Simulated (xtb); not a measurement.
HO3W, doublet, from a rough starting geometry (GFN-xTB shapes and energies of metal compounds can be far from the true ones) (the multiplicity is a formal guess).

The xtb input:
```
$ xtb mol.xyz --gfn 2 --uhf 1 --opt vtight --json

# file mol.xyz
5

W      0.29055998    -0.44960198     0.26258636
O      1.89884700    -0.79041945    -0.19528705
O     -0.20570675    -1.18007124     1.69780315
O     -0.69525426     0.82346076    -0.61927080
H     -1.22541356     1.46780431    -1.09928331
```

Question: Estimate the dipole moment that GFN2-xTB (xtb 6.7.1) returns for this input.

Answer: 7.42 D

Question: Estimate the total energy at the end of the optimisation that GFN2-xTB returns for this input.

Answer: -15.117395 Ha
